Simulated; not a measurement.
Consider the cleavage of the Al–Ge bond: `[CH3][Ge]([F])([F])[AlH2]` + NH₃ → `[NH2][AlH2]` + `[CH3][GeH]([F])[F]`.

Isolated molecules relaxed with PBE0-D4/def2-TZVP; ΔE leaves out vibrations. CCSD(T)/CBS adds triple-zeta CCSD(T) − MP2 to the extrapolated MP2 energy (def2 sets, frozen cores). This one scheme is used for every species. Functionals use def2-TZVPP. For Ge outer-core shells are correlated without core-valence functions, which leaves a few kJ/mol of doubt a bond. Scalar relativity is left out up to krypton.

`[CH3][Ge]([F])([F])[AlH2]`:

Cartesian coordinates in Å:
```
C -1.377 -0.178 -1.107
Ge 0.077 -0.550 0.119
F -0.640 -1.495 1.406
F 1.091 -1.708 -0.714
Al 1.623 1.095 1.215
H -1.838 -1.126 -1.390
H -2.125 0.457 -0.628
H -1.003 0.322 -2.001
H 1.453 2.642 0.914
H 2.739 0.541 2.186
```

NH₃:

Z-matrix (Å, degrees):
```
N
H 1 1.013
H 1 1.013 2 107.1
H 1 1.013 2 107.1 3 -114.5
```

`[NH2][AlH2]`:

Z-matrix (Å, degrees):
```
N
Al 1 1.766
H 1 1.007 2 124.9
H 1 1.007 2 124.9 3 180.0
H 2 1.583 1 117.9 3 -180.0
H 2 1.583 1 117.9 3 0.0
```

`[CH3][GeH]([F])[F]`:

```xyz
8

C    -0.886    0.217   -0.539
Ge    0.681   -0.285    0.455
F     0.862    0.810    1.783
F     2.073    0.006   -0.531
H    -0.985   -0.412   -1.424
H    -1.775    0.107    0.082
H    -0.789    1.259   -0.847
H     0.819   -1.702    1.020
```

CCSD(T)/CBS gives -76.5 kJ/mol.

(1) Another level gave -63.6 kJ/mol. Which?
A. BLYP-D4/def2-TZVPP
B. MP2/def2-TZVPP
C. r2SCAN0/def2-TZVPP
D. PBE/def2-TZVPP

Largest T1 diagnostic among the species: 0.012.

## Answers

(1) D. PBE -63.6, MP2/def2-TZVPP -85.8, BLYP-D4 -69.3, r2SCAN0 -79.5 kJ/mol.

Leaving LDA and LC-ωPBE aside and taking each functional with its dispersion term where it has one, the values, not all of them listed here, spread over 23.2 kJ/mol, from B97M-V to revPBE-D4. LDA lies −9.6 kJ/mol from PBE without D4. From BLYP to BHLYP (50 % exact exchange), in def2-TZVPP and without D4, ΔE moves by −10.8 kJ/mol.

CCSD(T)/CBS has its own doubt, a few kJ/mol and more with outer-core shells, so smaller differences from it don't rank the levels.

Wall-clock times of runs on species here (4 to 10 atoms): revPBE-D4/def2-TZVPP single point (4 runs), 0.56 to 2.7 s each; BLYP-D4/def2-TZVPP single point (4 runs), 0.46 to 2.7 s each; PBE-D4/def2-TZVPP single point (4 runs), 1.1 to 3 s each; B97M-V/def2-TZVPP single point (4 runs), 1.2 to 11 s each; PBE0-D4/def2-TZVP relaxation (4 runs), 2.4 to 37 s each; PBE0-D4/def2-TZVP vibrational analysis (4 runs), 7.5 s to 2.7 min each. They ran on 2 to 4 threads of AMD EPYC 7R13 or Arm Neoverse V1 (where recorded). Some hosts were shared, so the times are rough. The program was a development build.
